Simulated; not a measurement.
All-electron atom: Cm4+ in [Rn] 5f6 (the NIST ground configuration). Calculated with a radial shooting solver on a logarithmic mesh with Libxc functionals: scalar-relativistic Kohn-Sham, SCAN, spin-polarised, spherical densities, finite nucleus; open shells are filled with parallel spins first (spin-orbit coupling, left out, can overturn this in heavy ions); meta-GGA in the generalised Kohn-Sham scheme; Fermi nuclear charge, rms radius 5.8153 fm.

Normalised radial functions P(r) = r R(r), r in bohr:

r           5d up
0.002241   0.0003
0.00348    0.0009
0.005404   0.0028
0.008324   0.0085
0.01292    0.0253
0.02007    0.0705
0.03091    0.1723
0.048      0.3537
0.07452    0.5191
0.1148     0.3525
0.1782    -0.3412
0.2768    -0.7205
0.4263     0.2127
0.6619     1.2726
1.028      0.9311
1.583      0.2410
2.458      0.0188
3.817      0.0003

5d up: eigenvalue -164.97 eV, 2 radial nodes at r = 0.147, 0.398 bohr, <r> = 0.801 bohr, 90 % of the charge inside 1.16 bohr.

Empty levels of this run are not shown, since the potential may be unsettled where no density lies.

The calculation behind this took 0.59 s of wall time on one thread (processor not recorded).
